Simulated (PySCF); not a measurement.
## AtC⁺ at r²SCAN

Level: r²SCAN. At def2-SVPD with ECP60, C def2-SVPD; scalar-relativistic core potentials (PySCF 2.14).

For AtC⁺, the state is ¹Σ⁺ (singlet), closed shell. The bond length is 0.2025 nm, the harmonic wavenumber is 752 cm⁻¹ and the force constant is 3.78 mdyn/Å. The rotational constant Be is 0.3622 cm⁻¹, the anharmonicity ωexe is 2.97 cm⁻¹ and the vibration–rotation constant αe is 0.00209 cm⁻¹. The HOMO–LUMO gap is 3.42 eV. The bond order (Mayer) is 2.41 and the dipole moment (positive dipole points towards C; it is taken about the centre of mass and depends on that origin) is -0.06 D.

These are scalar-relativistic numbers at best; spin–orbit coupling would shift them, the dissociation energy most.
